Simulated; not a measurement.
The gradient vanishes at this geometry of H5N, reached from a start meant as NH5, here in pieces H3N + H + H (point group D3h).

```xyz
6

N      0.0000     0.0000     0.0000
H      0.0000     0.0000     1.7313
H      0.0000     0.0000    -1.7313
H      1.0014     0.0000     0.0000
H     -0.5007     0.8673     0.0000
H     -0.5007    -0.8673     0.0000
```
Charge 0, spin multiplicity 1.

Task: A frequency calculation with frozen-core CCSD(T)/def2-TZVP, restricted as run follows. What does it show?

Result: First-order saddle, 828i cm⁻¹. Modes (cm⁻¹): 828i, 586, 586, 662, 771, 771, 934, 1572, 1572, 3577, 3810, 3810. The lowest imaginary mode moves mainly H4, H5, H6, H2, H3. Stepping along it and relaxing lowers the energy by 108.4 kcal/mol: it ends as a complex of H3N + H2 (closest contact N1···H4 2.9 Å), SMILES N.[H][H], and the point group is then C3v (minimum of the loosely bound pieces). At the first point: The log notes that the restricted HF determinant, a minimum among restricted ones, is lowered by spin polarisation, as is common in HF with low-lying triplets, stretched bonds or diradicals. At the first point: The multiplicity was held at 1; other spin states were not compared, and one may lie lower. At the first point: The T1 diagnostic is 0.032, a warning sign for a single-reference method. At the first point: A doubt stands on this point (other roots). At the end point: Distances between the pieces and their soft modes are only loosely converged.
